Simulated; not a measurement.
Molecule: C5H11O (charge 0, doublet). It need not be the lowest isomer of its formula. 
Structure (B3LYP-D3(BJ)/def2-TZVP minimum search):
SMILES: [CH2]CC[C@H](C)O
```xyz
17

C     -2.7709    -0.5215    -0.3973
C     -1.5723     0.0597     0.2560
C     -0.2921    -0.1005    -0.5660
C      0.9471     0.4499     0.1219
C      2.1850     0.3614    -0.7596
O      1.1223    -0.3025     1.3283
H     -3.7667    -0.2141    -0.1089
H     -2.6794    -1.3651    -1.0691
H     -1.4071    -0.4081     1.2377
H     -1.7413     1.1216     0.4721
H     -0.4097     0.4043    -1.5287
H     -0.1237    -1.1610    -0.7791
H      0.7653     1.5036     0.3792
H      3.0647     0.7486    -0.2389
H      2.0558     0.9463    -1.6727
H      2.3801    -0.6768    -1.0349
H      1.9026     0.0269     1.7863
```
Charge 0, spin multiplicity 2.

Basis-set convergence of Hartree-Fock and MP2 correlation energies (hartree) with the program. Correlated levels leave the core frozen unless marked. UHF or UKS for open shells. No spin-orbit coupling. No relativistic terms.

```tsv
basis	functions	E(HF)	E(corr, MP2)
cc-pVDZ	139	-270.57819	-0.87766
cc-pVTZ	334	?	?
```

Problem. Fill in the missing entries.

Solution. 
- cc-pVTZ, E(HF): -270.65770
- cc-pVTZ, E(corr, MP2): -1.08721
